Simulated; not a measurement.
Reactions of ClGe$_{2}$H$_{5}$ (`[Cl][GeH2][GeH3]`).

Gas-phase electronic energies from the program, PBE0-D4/def2-TZVP geometries. CBS: MP2 limit from def2 TZ/QZ plus the TZ coupled-cluster correction, frozen cores. This one scheme is used for every species, atoms too. DFT in def2-TZVPP. Open shells (•) are unrestricted, without spin–orbit coupling. Spin–orbit coupling would lower the free atoms: a little for Cl; clearly for Ge. Bonds to Br, Ge are less sure, by a few kJ/mol each and by 10 to 20 or more in all where they break to atoms, as the def2 sets lack core-valence functions. Scalar relativity is left out up to krypton. One conformer a species, not always the lowest.

```csv
reaction,MP2/CBS(def2) (kcal/mol),HF/CBS(def2) (kcal/mol),PBE0-D4 (kcal/mol),PBE-D4 (kcal/mol),CCSD(T)/CBS(def2) (kcal/mol)
`[Cl][GeH2][GeH3]` + `CBS` → `C[BH][GeH2][Cl]` + `[SH][GeH3]`,21.1,18.5,21.4,22.0,20.5
`[Cl][GeH2][GeH3]` + `CO[SiH](O)F` → `CO[SiH](F)[O][GeH3]` + `[Cl][GeH3]`,-1.5,-7.9,0.7,1.8,-1.5
`[Cl][GeH2][GeH3]` + `CF` → `F[CH2][GeH2][GeH3]` + HCl,24.5,29.8,24.2,23.0,23.5
`[Cl][GeH2][GeH3]` + `BN` → `B[NH][GeH3]` + `[Cl][GeH3]`,7.9,4.7,10.5,11.2,8.1
`[Cl][GeH2][GeH3]` → Cl• + 2 Ge• + 5 H•,494.6,367.0,490.1,490.4,500.6
`[Cl][GeH2][GeH3]` + `[CH3]`• → `[Cl][GeH][GeH3]`• + CH₄,-26.7,-19.0,-27.9,-30.4,-25.4
`[Cl][GeH2][GeH3]` + H₂ → `[Cl][GeH3]` + GeH₄,4.7,-4.1,3.5,4.8,3.3
`[Cl][GeH2][GeH3]` + H₂O → `[OH][GeH2][GeH3]` + HCl,14.6,13.8,14.5,13.5,13.8
`[Cl][GeH2][GeH3]` + H₂ → `[GeH3][GeH3]` + HCl,13.9,10.9,11.9,12.3,11.9
`[Cl][GeH2][GeH3]` + `C=C[SiH](F)Br` → `C=C[SiH](F)[GeH3]` + `[Cl][GeH2][Br]`,12.6,10.6,10.3,9.9,11.6
```

Largest T1 diagnostic: 0.013, for `CBS`.

Wall times of runs on species here (2 to 13 atoms): PBE-D4/def2-TZVPP single point (23 runs), 0.1 to 4.8 s each on 2 to 4 threads, plus one NVIDIA H100 GPU for 2 of the runs; PBE0-D4/def2-TZVP vibrational analysis (21 runs), 0.15 s to 1.9 min each on 2 to 4 threads, plus one NVIDIA H100 GPU for 3 of the runs. They ran on various AMD EPYC and Arm Neoverse processors (where recorded). Some hosts and some GPUs were shared, so the times are rough. The program was a development build.
